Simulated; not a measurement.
Reaction: BNH4 (SMILES NB) → BNH4 (parent SMILES NB, triplet)
Each species at its own B3LYP-D3(BJ)/def2-TZVP minimum.

Total energies in hartree. Radicals and triplets start from unrestricted determinants; spin-orbit coupling is neglected. Cores are frozen in correlated methods. No relativity. The T1 diagnostic of H4BN (parent SMILES BN, triplet) reaches 0.049 in the sets run. The spin of H4BN (parent SMILES BN, triplet) was assumed, and the state is the lowest solution found for it.

```csv
species,HF/cc-pVTZ,CCSD(T)/cc-pVTZ,HF/cc-pVQZ,CCSD(T)/cc-pVQZ,CCSDT(Q)/cc-pVTZ
1: BNH4 (SMILES BN),-81.52660,-81.88933,-81.53287,-81.91470,-81.89031
"2: BNH4 (parent SMILES BN, triplet)",-81.37221,-81.72368,-81.37820,-81.74815,-81.72547
```

Problem. Work out the adiabatic triplet-singlet gap (0 K, harmonic B3LYP-D3(BJ) zero-point energies) in kcal/mol: take Hartree-Fock from cc-pVQZ, extrapolate the CCSD(T) correlation energy as X^-3 (X = 3, 4), and add CCSDT(Q) - CCSD(T) in cc-pVTZ. The further terms named in the bracket sum to -0.00629 hartree. 1 hartree = 627.51 kcal/mol.

Solution. 
Species 1: correlation (64·(-0.38183) - 27·(-0.36273))/37 = -0.39577; step -0.00098; E1 = -81.53287 + (-0.39577) + (-0.00098) = -81.92962
Species 2: correlation (64·(-0.36995) - 27·(-0.35147))/37 = -0.38344; step -0.00179; E2 = -81.37820 + (-0.38344) + (-0.00179) = -81.76343
-1·E1 +1·E2 -0.00629 = 0.15990 hartree = 100.3 kcal/mol.
